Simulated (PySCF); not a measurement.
A GIAO shielding run with PySCF 2.14.0 with density-fitted response routines (density fitting, scalar relativity only through the core potential, gas phase) on [Ag(CO)3]+ ([O+]#[C-]->[Ag+](<-[C-]#[O+])<-[C-]#[O+], [C3AgO3]+):

```
{"job": {"kind": "nmr", "xc": "wB97X-D", "basis": {"default": "pcSseg-1", "Ag": "def2-TZVP"}, "pop": false}, "charge": 1, "multiplicity": 1}
Ag    -0.019452    -0.001474    -0.001853
C      2.167460     0.023437    -0.007083
O      3.286639     0.039430    -0.011851
C     -1.109630     1.891259    -0.005169
O     -1.659837     2.866027    -0.004717
C     -1.069292    -1.915513     0.010265
O     -1.595899    -2.903165     0.020399
```

Hardware: 1 thread of an Arm Neoverse V1, shared host.

Problem. How large is the calculation?

Solution. 60 electrons, 142 basis functions and 783 auxiliary functions.

Problem. How long does it take?

Solution. 15 s of wall time, with 15 SCF cycles and 6 response iterations. Times on a shared host scatter by some tens of per cent.

Problem. And these other runs on the same molecule and hardware: GIAO shielding at PBE0/pcSseg-1 (def2-TZVP on Ag)?

Solution. PBE0/pcSseg-1 (def2-TZVP on Ag): 142 functions, 11 s.
